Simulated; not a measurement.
The numbers below are computed, except where a source is named.
All-electron atom: Sm in [Xe] 4f6 6s2. Level of theory: scalar-relativistic Kohn-Sham, exchange-only B88, spin-polarised, spherical densities, point nucleus; open shells are filled with parallel spins first (spin-orbit coupling, left out, can overturn this in heavy ions) (a radial shooting solver on a logarithmic mesh with Libxc functionals).

Normalised radial functions P(r) = r R(r), r in bohr:

```
   r/bohr * 5p down, o 6s up, + 4f up (the largest magnitude, 1, reaches the edge; | marks zero, & curves that meet)
 0.003848                             &o
 0.005257                             &o
 0.007182                             +&
 0.009811                             +&
   0.0134                             +o*
  0.01831                             +o *
  0.02502                             &   *
  0.03418                            o+    *
  0.04669                            o+    *
  0.06379                           o +    *
  0.08714                            o|+*
    0.119                          *  |o +
   0.1626                      *      | o   +
   0.2222                       *     | o       +
   0.3035                            o|*               +
   0.4147                         o   |         *            +
   0.5665                          o  |         *                +
    0.774                          *  |  o                      +
    1.057           *                 |      o             +
    1.445     *                       |   o          +
    1.973          *              o   |        +
    2.696                 o *         |    +
    3.683              o          *   | +
    5.032                 o          *|+
    6.874                       o     &
    9.391                           o &
    12.83                            o&
```

5p down: eigenvalue -20.749 eV, 3 radial nodes at r = 0.0984, 0.290, 0.736 bohr, <r> = 1.70 bohr, 90 % of the charge inside 2.51 bohr. 6s up: eigenvalue -3.111 eV, 5 radial nodes at r = 0.0278, 0.110, 0.287, 0.669, 1.69 bohr, <r> = 4.33 bohr, 90 % of the charge inside 6.46 bohr. 4f up: eigenvalue -2.779 eV, 0 radial nodes, <r> = 0.999 bohr, 90 % of the charge inside 1.75 bohr.

Timing: the calculation behind this took 0.22 s of wall time on one thread (processor not recorded).
